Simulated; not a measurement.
`[NH2][Ga]([Br])[Br]` + `C[AsH][SiH3]` → `C[As]([SiH3])[Ga]([NH2])[Br]` + HBr at 298.15 K and 1 bar (ligand exchange at a Ga–Br bond).

Isolated molecules relaxed with PBE0-D4/def2-TZVP; ΔE leaves out vibrations. CCSD(T)/CBS adds triple-zeta CCSD(T) − MP2 to the extrapolated MP2 energy (def2 sets, frozen cores). For As, Br, Ga outer-core shells are correlated without core-valence functions, which leaves a few kJ/mol of doubt a bond. Scalar relativity is left out up to krypton. One conformer a species, not always the lowest.

```csv
species,CCSD(T)/CBS energy (Eh),H − E (kJ/mol),S (J/(mol·K))
`[NH2][Ga]([Br])[Br]`,-7126.62711,91.8,373.7
`C[AsH][SiH3]`,-2566.34647,202.9,332.3
`C[As]([SiH3])[Ga]([NH2])[Br]`,-7119.03713,270.1,493.7
HBr,-2573.91920,24.6,198.6
```

H − E and S are ideal-gas, rigid-rotor, harmonic terms from PBE0-D4/def2-TZVP, for one conformer and one mirror image of each species. 1 Eh = 2625.50 kJ/mol, R = 8.31446 J/(mol·K).

Task: By hand: ΔE, ΔH, ΔS and ΔG.

Result: ΔE = (-7119.03713) + (-2573.91920) − (-7126.62711) − (-2566.34647) = 0.01725 Eh = 45.3 kJ/mol. Δ(H − E) = 270.1 + 24.6 − 91.8 − 202.9 = 0.0, so ΔH = 45.3 kJ/mol. ΔS = 493.7 + 198.6 − 373.7 − 332.3 = -13.7 J/(mol·K). ΔG = 45.3 − 298.15 × (-13.7)/1000 = 49.4 kJ/mol.

Task: By hand: the equilibrium constant, and the temperature at which ΔG would vanish if ΔH and ΔS stayed fixed.

Result: log₁₀ K = −ΔG/(RT ln 10) = -8.7. ΔH and −TΔS have one sign here, so there is no such temperature.

The number of gas molecules stays the same, so ΔS is small and ΔH decides. A doubt of 5 kJ/mol in ΔE shifts log₁₀ K by 0.9 here. Other conformers and mirror images would add mixing entropy, several J/(mol·K) or more a flexible species. Modes under 60 cm⁻¹, often nearly free rotors, make the harmonic entropy too high. These are equilibria of isolated gas molecules and say nothing of rates. Largest T1 diagnostic: 0.011 (customary marks: 0.02 for closed shells, 0.045 for open ones).

Wall-clock times of runs on species here (2 to 14 atoms): PBE0-D4/def2-TZVP relaxation (4 runs), 2.5 to 57 s each on 2 to 4 threads, plus one NVIDIA H100 GPU for one of the runs; PBE0-D4/def2-TZVP vibrational analysis (4 runs), 3.5 s to 2.4 min each on 2 to 4 threads, plus one NVIDIA H100 GPU for one of the runs. They ran on various AMD EPYC and Arm Neoverse processors. The hosts and some GPUs were shared with other jobs. The program was a development build.
